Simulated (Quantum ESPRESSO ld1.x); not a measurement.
Valence configurations of neutral americium (all share [Rn]). All-electron calculation, scalar-relativistic Kohn-Sham, LDA (Slater exchange, Perdew-Wang correlation), spin-polarised, spherical densities, point nucleus; open shells are filled with parallel spins first. Program: ld1.x of Quantum ESPRESSO 7.5. Energies are relative to 5f7 7s2; eigenvalues in eV for spin up.

[
 {"valence": "5f7 7s2", "E (eV)": "0.000", "moment (Bohr magnetons)": "7", "e(5f)": "-3.755", "e(6d)": "-", "e(7p)": "-", "e(7s)": "-4.232"},
 {"valence": "5f7 6d2", "E (eV)": "4.574", "moment (Bohr magnetons)": "9", "e(5f)": "-2.712", "e(6d)": "-1.338", "e(7p)": "-", "e(7s)": "-"},
 {"valence": "5f5 7s2 7p2", "E (eV)": "15.626", "moment (Bohr magnetons)": "7", "e(5f)": "-16.364", "e(6d)": "-", "e(7p)": "-3.153", "e(7s)": "-8.035"},
 {"valence": "5f6 6d1 7s2", "E (eV)": "3.370", "moment (Bohr magnetons)": "7", "e(5f)": "-7.223", "e(6d)": "-2.666", "e(7p)": "-", "e(7s)": "-4.875"},
 {"valence": "5f3 6d2 7s2 7p2", "E (eV)": "39.331", "moment (Bohr magnetons)": "7", "e(5f)": "-24.230", "e(6d)": "-9.602", "e(7p)": "-3.390", "e(7s)": "-8.955"},
 {"valence": "5f6 6d1 7s1 7p1", "E (eV)": "5.959", "moment (Bohr magnetons)": "9", "e(5f)": "-8.605", "e(6d)": "-3.921", "e(7p)": "-2.142", "e(7s)": "-6.011"},
 {"valence": "5f7 7s1 7p1", "E (eV)": "2.437", "moment (Bohr magnetons)": "9", "e(5f)": "-5.228", "e(6d)": "-", "e(7p)": "-1.960", "e(7s)": "-5.430"},
 {"valence": "5f6 7s2 7p1", "E (eV)": "5.163", "moment (Bohr magnetons)": "7", "e(5f)": "-9.875", "e(6d)": "-", "e(7p)": "-2.206", "e(7s)": "-6.224"},
 {"valence": "5f2 6d3 7s2 7p2", "E (eV)": "55.498", "moment (Bohr magnetons)": "7", "e(5f)": "-28.279", "e(6d)": "-10.702", "e(7p)": "-3.479", "e(7s)": "-9.338"},
 {"valence": "5f7 6d1 7s1", "E (eV)": "1.805", "moment (Bohr magnetons)": "9", "e(5f)": "-3.065", "e(6d)": "-1.482", "e(7p)": "-", "e(7s)": "-4.237"}
]

NIST lists [Rn] 5f7 7s2 as the ground configuration; this level of theory agrees among the configurations tried. The energies are those of spherical high-spin densities, not of single terms.

Run times: 10 timed runs behind this took 1.9 to 2.7 s of wall time each (median 2.2 s), on one thread (processor not recorded).
